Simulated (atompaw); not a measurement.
## How hard is this zinc PAW (atompaw) potential?

* Element: zinc
* Generator: atompaw 4.2.0.5
* Type: PAW
* Functional: PBEsol
* Relativity: scalar-relativistic
* Frozen core: [Ne]
* Valence charge: 20
* Reference configuration: 3s2 3p6 3d10 4s1.5 4p0 (charge +0.5)
* Partial waves: 3s (bound): rc 1.00 bohr; 4s (bound): rc 1.20 bohr; 3p (bound): rc 1.10 bohr; 4p (bound, empty): rc 1.20 bohr; 3d (bound): rc 1.20 bohr; 3d channel at -0.4 Ry: rc 1.20 bohr
* Local potential: bessel scheme, radius 0.95 bohr
* Core correction: smooth core density matched at 1.10 bohr
* Augmentation charge: sinc compensation charge, radius 1.10 bohr; PAW radius 1.20 bohr; waves and projectors: custom polynom gramschmidtortho

The pseudo-atom Hamiltonian at the reference potential is diagonalised in spherical Bessel functions j_l(qr) that vanish at 20 bohr, with q² up to the cutoff. All-electron valence levels (Ry): 3s -9.8154, 4s -0.7244, 3p -6.4595, 4p -0.3088, 3d -1.0859.

How do the lowest levels (Ry) of each channel move with the cutoff, and are there ghosts?

```json
{"cutoff (Ry)": "8", "s #1": "-6.4812", "s #2": "-0.4964", "p #1": "-1.1185", "p #2": "-0.1156", "d #1": "-0.0374", "d #2": "0.0397", "f #1": "0.0371", "f #2": "0.1511", "Σ f·Δε (mRy)": "49541.3"}
{"cutoff (Ry)": "21", "s #1": "-9.3571", "s #2": "-0.7023", "p #1": "-3.9697", "p #2": "-0.2450", "d #1": "-0.0456", "d #2": "0.0278", "f #1": "0.0371", "f #2": "0.1511", "Σ f·Δε (mRy)": "26291.5"}
{"cutoff (Ry)": "45", "s #1": "-9.8118", "s #2": "-0.7242", "p #1": "-6.4056", "p #2": "-0.3082", "d #1": "-0.9550", "d #2": "-0.0300", "f #1": "0.0371", "f #2": "0.1511", "Σ f·Δε (mRy)": "1639.9"}
{"cutoff (Ry)": "70", "s #1": "-9.8147", "s #2": "-0.7244", "p #1": "-6.4562", "p #2": "-0.3086", "d #1": "-1.0823", "d #2": "-0.0305", "f #1": "0.0371", "f #2": "0.1511", "Σ f·Δε (mRy)": "57.5"}
{"cutoff (Ry)": "120", "s #1": "-9.8154", "s #2": "-0.7244", "p #1": "-6.4593", "p #2": "-0.3088", "d #1": "-1.0856", "d #2": "-0.0305", "f #1": "0.0371", "f #2": "0.1511", "Σ f·Δε (mRy)": "4.8"}
{"cutoff (Ry)": "230", "s #1": "-9.8154", "s #2": "-0.7244", "p #1": "-6.4595", "p #2": "-0.3088", "d #1": "-1.0859", "d #2": "-0.0305", "f #1": "0.0371", "f #2": "0.1511", "Σ f·Δε (mRy)": "0.3"}
{"cutoff (Ry)": "400", "s #1": "-9.8154", "s #2": "-0.7244", "p #1": "-6.4595", "p #2": "-0.3088", "d #1": "-1.0859", "d #2": "-0.0305", "f #1": "0.0371", "f #2": "0.1511", "Σ f·Δε (mRy)": "0.0"}
```

Result: no extra level below or beside the all-electron valence levels (s, p, d, f tested); 10 mRy is reached at 120 Ry and 1 mRy at 180 Ry.

Run time: the atompaw run behind this needed 4.2 s on one thread (processor not recorded).
